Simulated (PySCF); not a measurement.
Constitutional and geometric isomers with formula C3H8Si. Isolated molecules, 0 K electronic values unless said otherwise. One relaxed conformer stands for each flexible species; it need not be the lowest. Strings in code marks are SMILES.

The four lowest singlet excitations (Tamm–Dancoff). These are ωB97X-D3(BJ)/def2-TZVP // PBE0-D3(BJ)/def2-TZVP run with PySCF 2.14.0 values and carry that method's errors. Excitations are Tamm–Dancoff values on a coarser integration grid. The basis has no diffuse functions, so Rydberg states are missing or too high.

```tsv
state	energy (eV)	wavelength (nm)	oscillator strength
S1	7.35	169	0.022
S2	8.07	154	0.069
S3	8.19	151	0.061
S4	8.40	148	0.005
```

Question: Which member gives these states?
(A) `C[C@@H]1C[SiH2]1`
(B) `C=[SiH]CC` (C–Si–C–C torsion 0°)
(C) `C1C[SiH2]C1`
(D) `C/C=[SiH]\C`

Answer: C, `C1C[SiH2]C1`
